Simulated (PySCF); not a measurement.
**Ac(OCH3)3: from a saddle point downhill**

PySCF 2.14.0, RKS B3LYP, Ac Stuttgart RSC 1997 with ECP60, O def2-SVP, C def2-SVP, H def2-SVP; non-relativistic Hamiltonian with scalar-relativistic core potentials where named; density fitting; no spin-orbit coupling. Relaxed within the symmetry of its start, the geometry (C3h) is

```xyz
16

Ac    0.0000    0.0000    0.0000
O     2.2625    0.0023    0.0000
C     3.6532   -0.0009    0.0000
H     4.0707    0.5144   -0.8896
H     4.0707    0.5144    0.8896
H     4.0707   -1.0292    0.0000
O    -1.1332    1.9582    0.0000
C    -1.8258    3.1642    0.0000
H    -2.4808    3.2682   -0.8896
H    -2.4808    3.2682    0.8896
H    -1.1440    4.0399    0.0000
O    -1.1293   -1.9605    0.0000
C    -1.8274   -3.1633    0.0000
H    -1.5899   -3.7826   -0.8896
H    -1.5899   -3.7826    0.8896
H    -2.9267   -3.0107    0.0000
```

and its lowest harmonic modes are -55, -54, -54, -34, 46, 46 cm⁻¹ (negative: unstable). It was moved along the lowest mode and relaxed again, within the group C3 that the move left.

Task: Where does it end, and how much lower?

Result: In C3, 0.000 eV lower, after 3 steps:
```xyz
16

Ac    0.0000    0.0000   -0.0067
O     2.2626    0.0026   -0.0003
C     3.6534   -0.0006    0.0062
H     4.0742    0.2948   -0.9772
H     4.0689    0.7063    0.7539
H     4.0695   -1.0016    0.2440
O    -1.1335    1.9582   -0.0003
C    -1.8262    3.1642    0.0062
H    -2.2923    3.3810   -0.9772
H    -2.6461    3.1706    0.7539
H    -1.1674    4.0251    0.2440
O    -1.1291   -1.9608   -0.0003
C    -1.8272   -3.1636    0.0062
H    -1.7818   -3.6757   -0.9772
H    -1.4228   -3.8769    0.7539
H    -2.9021   -3.0235    0.2440
```

Task: How do the contacts change?

Result: 
```json
{"contact": "Ac1–O2 (OCH3)", "saddle (Å)": "2.262", "end (Å)": "2.263"}
{"contact": "Ac1–O7 (OCH3)", "saddle (Å)": "2.262", "end (Å)": "2.263"}
{"contact": "Ac1–O12 (OCH3)", "saddle (Å)": "2.262", "end (Å)": "2.263"}
```


No frequency check is given for the end, and other unstable modes may remain.

State: singlet.

Cost: 3 timed runs behind this (inputs of 16 atoms) took 58 s to 5.2 min of wall time each, on 4 threads of Intel Xeon 6975P-C (Granite Rapids). The hosts were shared with other jobs, which can slow a run.
